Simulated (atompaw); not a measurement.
**O PAW (atompaw): all-electron and pseudo phase curves**

```
Element                 : oxygen (O)
Generator               : atompaw 4.2.0.5
Type                    : PAW
Functional              : PBEsol
Relativity              : non-relativistic
Frozen core             : [He]
Valence charge          : 6
Reference configuration : 2s1 2p5
Partial waves           : 2s (bound): rc 0.85 bohr; 2s channel at -0.9 Ry: rc 0.85 bohr; 2p (bound): rc 1.40 bohr; 2p channel at -0.25 Ry: rc 1.40 bohr
Local potential         : troulliermartins scheme with l = 2 at 0 Ry, radius 1.05 bohr
Core correction         : smooth core density matched at 1.20 bohr
Augmentation charge     : gaussian compensation charge, radius 1.30 bohr; PAW radius 1.40 bohr; waves and projectors: custom rrkj vanderbiltortho
```

The phase is arctan(r·u′/u) with u = r·R(r), unwrapped; energies in Ry, scanned from -4 to 5 Ry. A pole is an energy at which the radial function vanishes at the test radius. The pseudo phase is shifted by a multiple of π to meet the all-electron one at the reference energy, and phase errors are pseudo minus all-electron; the curves can meet again beyond the range given. Levels narrower than the energy grid can be missing from the lists of poles.

```
channel  radius (bohr)  reference energy (Ry)  poles, all-electron  poles, pseudo  unbroken range about the reference energy with phases within 0.05 rad  phase error 1 Ry above the reference energy (rad)
      s           1.41                  -1.78                 0.65           0.65                                                        the whole range                                             -0.000
      p           1.41                  -0.69                 1.34           1.34                                                        the whole range                                             -0.000
```

Phases in the s channel:

```csv
E (Ry),all-electron,pseudo
-4.00,0.930,0.930
-3.52,0.775,0.775
-3.04,0.501,0.501
-2.56,0.019,0.019
-2.08,-0.581,-0.581
-1.60,-1.004,-1.004
-1.12,-1.241,-1.241
-0.64,-1.380,-1.380
-0.16,-1.471,-1.471
0.32,-1.536,-1.536
0.80,-1.585,-1.585
1.28,-1.626,-1.626
1.76,-1.660,-1.660
2.24,-1.692,-1.692
2.72,-1.721,-1.721
3.20,-1.750,-1.750
3.68,-1.779,-1.779
4.16,-1.810,-1.810
4.64,-1.844,-1.844
```

The atompaw run behind this took 0.36 s (wall time) on one thread (processor not recorded).
